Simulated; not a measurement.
Species: Pd4.25+. Configuration: [Kr] 4d(up 3.25, down 2.5) (fractional occupations, a model configuration). Calculated with a radial shooting solver on a logarithmic mesh with Libxc functionals: scalar-relativistic Kohn-Sham, PBE, spin-polarised, spherical densities, finite nucleus; Fermi nuclear charge, rms radius 4.5318 fm.

Unscreened Slater integrals over Kohn-Sham orbitals (cm^-1). They are taken over the spin-up orbitals.

| integral | value |
|---|---|
| F0(4d,4d) | 160170 |
| F2(4d,4d) | 81492 |
| F4(4d,4d) | 53888 |
| F0(4d,4p) | 175140 |
| F2(4d,4p) | 88323 |
| G1(4d,4p) | 111630 |
| G3(4d,4p) | 68802 |
| F0(4d,4s) | 180480 |
| G2(4d,4s) | 83177 |
| F0(4p,4p) | 195430 |
| F2(4p,4p) | 103010 |
| F0(4p,4s) | 203060 |
| G1(4p,4s) | 138280 |
| F0(4s,4s) | 211800 |

Derived for the open shells (J is the average intra-shell exchange parameter used in DFT+U). 4d: Racah B = F2/49 - 5 F4/441 = 1052 cm^-1, C = 35 F4/441 = 4277 cm^-1, C/B = 4.06, F4/F2 = 0.661, J = (F2 + F4)/14 = 9670 cm^-1.

The run behind this needed 0.23 s (wall time) on one thread (processor not recorded).
